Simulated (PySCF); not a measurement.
Structure problem from calculated spectra and properties.

Formula: C5H5F3O2.

| Property | Result |
| --- | --- |
| Rotational structure | rotational constants A, B, C: 3.217, 0.677, 0.653 GHz [GFN2-xTB] |
| Dipole | 2.61 D [PBE0/pcSseg-1] |
| NMR, other nuclei | isotropic shieldings of nuclei other than C and H, by class: -63 (1 O), 143 (1 O), 261 (3 F) ppm [GIAO PBE0/pcSseg-1] |
| 13C NMR | chemical shifts (computed TMS as zero) by class: 171.3 (1 C), 144.9 (1 C), 134.7 (1 C), 132.2 (1 C), 62.8 (1 C) ppm [GIAO PBE0/pcSseg-1] |
| 1H NMR | chemical shifts (computed TMS as zero) by class: 7.20 (1 H), 6.47 (1 H), 6.43 (1 H), 4.96 (2 H) ppm [GIAO PBE0/pcSseg-1] |

Electronic properties: PySCF, gas phase, density fitting. Levels stand in brackets. The structure is a single GFN2-xTB conformer in the gas phase; no vibrational or solvent corrections. NMR values are class means; diastereotopic atoms form classes of their own.

Problem. What is the compound? Reason from the data.

Solution. Numbering: `[CH2:1]=[CH:2][C:3](=[O:4])[O:5][CH2:6][C:7]([F:8])([F:9])[F:10]`. Its formula, C5H5F3O2, gives 2 degrees of unsaturation: 0 rings and 2 π bonds in the structure found. 5 carbons fall into 5 classes; from least to most shielded: ester carbonyl carbon [C3] (171.3 ppm), terminal =CH2 carbon [C1] (144.9 ppm), alkene CH carbon [C2] (134.7 ppm), CF3 carbon [C7] (132.2 ppm), sp3 carbon bound to oxygen [C6] (62.8 ppm). Hydrogen classes from least to most shielded: 1 H on a terminal =CH2 carbon, C1 (7.20 ppm), 1 H on a terminal =CH2 carbon, C1 (6.47 ppm), 1 H on an alkene CH carbon, C2 (6.43 ppm), 2 H on an sp3 carbon bound to oxygen, C6 (4.96 ppm, a mean of values up to 2.0 ppm apart in this geometry). The other shieldings belong to: -63 ppm, ester carbonyl oxygen [O4]; 143 ppm, ester single-bonded oxygen [O5]; 261 ppm, fluorine of a CF3 group [F8/F9/F10]. The optimised geometry has point group C1 and is an asymmetric top. Structure: 2,2,2-trifluoroethyl acrylate, `C=CC(=O)OCC(F)(F)F`. Computed isomers that give other values at the same levels: `FC(F)(F)O[C@@H]1C=CCO1` (13C chemical shifts (computed TMS as zero) by class: 143.5 (1 C), 133.3 (1 C), 130.3 (1 C), 112.2 (1 C), 81.0 (1 C) ppm); `COC(=O)/C=C/C(F)(F)F` (13C chemical shifts (computed TMS as zero) by class: 171.6 (1 C), 142.4 (1 C), 136.6 (1 C), 131.8 (1 C), 54.7 (1 C) ppm); `C=C(C(=O)OCF)C(F)F` (13C chemical shifts (computed TMS as zero) by class: 169.4 (1 C), 143.7 (1 C), 141.6 (1 C), 116.6 (1 C), 96.7 (1 C) ppm). The assignments are read from this structure; whether some other isomer fits the data as well wasn't checked.

Conformer computed: `[CH2:1]=[CH:2][C:3](=[O:4])[O:5][CH2:6][C:7]([F:8])([F:9])[F:10]`: C1–C2–C3–O4 2°, C2–C3–O5–C6 177°, C3–O5–C6–C7 -104°, O5–C6–C7–F8 -66°.

Timing: 4 timed runs behind this (PBE0/pcSseg-1 NMR shielding; inputs of 15 atoms) took 17 to 35 s of wall time each, on one thread of AMD EPYC 9R45 or Arm Neoverse V1 (where recorded). Some hosts were shared with other jobs, which can slow a run.
